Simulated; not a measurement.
Q: The table gives one normalised radial function P(r) = r R(r) (large component) of Th2+ in [Rn] 5f1 7p1 (r in bohr). All-electron calculation, Dirac Kohn-Sham, BLYP, spin-unpolarised, spherical densities, finite nucleus; open shells fill j = l - 1/2 first; Fermi nuclear charge, rms radius 5.7848 fm. Program: a radial shooting solver on a logarithmic mesh with Libxc functionals.

r           P
0.001465   0.0131
0.001719   0.0154
0.002018   0.0181
0.002368   0.0213
0.002801   0.0253
0.003287   0.0299
0.003857   0.0355
0.004527   0.0421
0.005312   0.0500
0.006234   0.0592
0.007374   0.0706
0.008654   0.0830
0.01016    0.0970
0.01192    0.1121
0.01398    0.1278
0.01641    0.1430
0.01926    0.1561
0.02278    0.1649
0.02673    0.1657
0.03137    0.1554
0.03682    0.1307
0.04321    0.0889
0.0507     0.0300
0.05998   -0.0465
0.07038   -0.1240
0.0826    -0.1909
0.09693   -0.2283
0.1137    -0.2174
0.1335    -0.1469
0.1579    -0.0145
0.1853     0.1386
0.2175     0.2699
0.2552     0.3254
0.2995     0.2666
0.3514     0.0932
0.4157    -0.1597
0.4878    -0.3792
0.5725    -0.4850
0.6718    -0.4185
0.7884    -0.1805
0.9252     0.1654
1.086      0.5184
1.284      0.7926
1.507      0.9032
1.769      0.8626
2.076      0.7108
2.436      0.5101
2.858      0.3188
3.381      0.1660
3.968      0.0754
4.656      0.0284
5.464      0.0086
6.412      0.0020
7.525      0.0004
8.901      0.0000
10.45      0.0000
12.26      0.0000
14.39      0.0000

Which n and l does it have? It may be an empty orbital.

A: n = 6, l = 1: the number of nodes gives n - l - 1 = 4, the rise at small r points to l (for j = l - 1/2 the large component starts outside the nucleus as r^gamma with gamma = sqrt(l^2 - (Z/c)^2) = 0.75 and the r^(l+1) term takes over further out; the orbital of l - 1 with the same j starts with the same power, but with a larger coefficient, and does not steepen), and the extent must fit the shell. The curve is that of 6p1/2; the two j differ most near the nucleus, where j = l - 1/2 has the larger amplitude, and in heavy atoms j = l - 1/2 is also the more compact. 6p1/2: eigenvalue -41.507 eV, 4 radial nodes at r = 0.0543, 0.160, 0.375, 0.860 bohr, <r> = 1.73 bohr, 90 % of the charge inside 2.49 bohr.

The calculation behind this took 0.15 s of wall time on one thread (processor not recorded).
